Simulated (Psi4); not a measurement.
C2H6NO (SMILES CC([NH3+])=O), charge +1, singlet, at a GFN2-xTB geometry.

Psi4 was given this input:
```
memory 2 GB

molecule {
1 1
O     0.41974200    1.33598813    0.18594172
C    -0.05433820    0.28311540    0.03863750
N     1.00959146   -0.91424379   -0.16218644
C    -1.41945678   -0.23474152    0.00307779
H     0.77324402   -1.74122776    0.39821567
H    -2.11338732    0.59558687   -0.12576523
H    -1.57243450   -0.96617115   -0.78766538
H    -1.65640409   -0.71484187    0.95515845
H     1.93981953   -0.56467732    0.10965851
H     1.04685615   -1.18711072   -1.15212253
}

set {
  basis cc-pvdz
}

energy('r2scan')
print_variables()
```

What number of basis functions does Psi4 1.11 with R2SCAN/cc-pVDZ give?

86

Give the total energy at the level R2SCAN/cc-pVDZ.

-209.4351 Eh

Roughly what does it cost on one core?

around 27 core-seconds (rough).
